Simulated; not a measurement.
Results of a calculation; reference values are marked as such.
Ba I, 56 electrons, occupied as [Xe] 7s2 (not the ground configuration). Level of theory: Dirac Kohn-Sham, LDA (Slater exchange, Perdew-Wang correlation), spin-unpolarised, spherical densities, finite nucleus; Fermi nuclear charge, rms radius 4.8378 fm (a radial shooting solver on a logarithmic mesh with Libxc functionals).

Spin-orbit splittings of the eigenvalues, e(l+1/2) - e(l-1/2), with zeta = 2 splitting/(2l+1) and mean radii in bohr:

shell  occ.  splitting (eV)  zeta (eV)  <r> j=l-1/2  <r> j=l+1/2
2p        6           381.2      254.2      0.09197      0.09796
3p        6           73.65      49.10       0.2818       0.2938
3d       10           15.72      6.287       0.2645       0.2683
4p        6           15.48      10.32       0.6970       0.7247
4d       10           2.628      1.051       0.7951       0.8052
5p        6           2.156      1.437        1.844        1.926
6p        0          0.2413     0.1609        5.405        5.699

Cost: the run behind this needed 0.19 s (wall time) on one thread (processor not recorded).
